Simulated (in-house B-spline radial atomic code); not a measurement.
The outermost shell (largest non-relativistic mean radius) with and without relativity; Dirac values are averaged over j. Computed with a radial B-spline atomic code at the basis-set limit: non-relativistic Hartree-Fock and Dirac-Hartree-Fock, averages of the configuration (point nuclei without relativity, finite nuclei with it).

| ion | configuration | outermost shell | radius non-relativistic (bohr) | radius Dirac (bohr) | radius change (%) | level non-relativistic (eV) | level Dirac (eV) | spin-orbit splitting (eV) |
| --- | --- | --- | --- | --- | --- | --- | --- | --- |
| Cr5+ | [Ar] 3d1 | 3d | 0.94795 | 0.9506 | 0.28021 | -91.032 | -90.655 | 0.12603 |
| Mo5+ | [Kr] 4d1 | 4d | 1.4418 | 1.452 | 0.70595 | -68.665 | -67.965 | 0.31858 |
| W5+ | [Xe] 4f14 5d1 | 5d | 1.5763 | 1.5952 | 1.201 | -64.809 | -63.349 | 1.0204 |
| Sg5+ | [Rn] 5f14 6d1 | 6d | 1.7789 | 1.8187 | 2.238 | -59.908 | -57.357 | 1.8444 |

Time and hardware: 8 timed runs behind this needed 0.04 to 2.1 s of wall time each (median 0.55 s), on one thread (processor not recorded).
